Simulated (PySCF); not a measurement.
Molecule: Methyldichlorosilane (SMILES Cl[SiH](C)Cl).

Numbering as in the mapped SMILES `[CH3:1][SiH:2]([Cl:3])[Cl:4]` (H(Xn): hydrogen on atom n).

Spin–spin couplings on one PBE0-D3(BJ)/def2-SVP geometry, PySCF 2.14, gas phase, non-relativistic, equivalent pairs averaged; isotopes $^{29}$Si, $^{1}$H, $^{13}$C; functional B3LYP.

Q: How do the couplings (Hz) change with the basis set? Times are CPU seconds on 1 thread of an Arm Neoverse V1, shared host. Far from the basis limit: 6-31G*, pcJ-0, def2-TZVP, cc-pVTZ.

A: 
```tsv
basis set	functions	$^{1}J$(Si2,H(Si2))	$^{1}J$(C1,H(C1))	$^{1}J$(C1,Si2)	$^{2}J$(H(C1),H(C1))	$^{2}J$(C1,H(Si2))	$^{2}J$(Si2,H(C1))	core-s
6-31G*	76	-241.2	141.1	-69.8	-16.0	14.4	5.4	7.3
pcJ-0	76	-284.5	116.2	-41.3	-14.6	13.2	5.1	6.8
pcJ-1	160	-297.4	134.4	-64.9	-14.9	17.1	5.7	18
def2-TZVP	166	-232.4	125.8	-57.6	-12.6	16.2	5.8	20
cc-pVTZ	188	-218.0	118.6	-50.2	-11.9	14.6	5.6	25
pcJ-2	309	-298.5	133.0	-63.0	-14.9	17.6	6.0	52
aug-cc-pVTZ-J	330	-298.2	134.2	-63.2	-15.3	17.9	6.1	57
```

The Fermi-contact term samples the wavefunction at the nucleus, which is why sets with added tight s functions (names with J) are made for couplings.
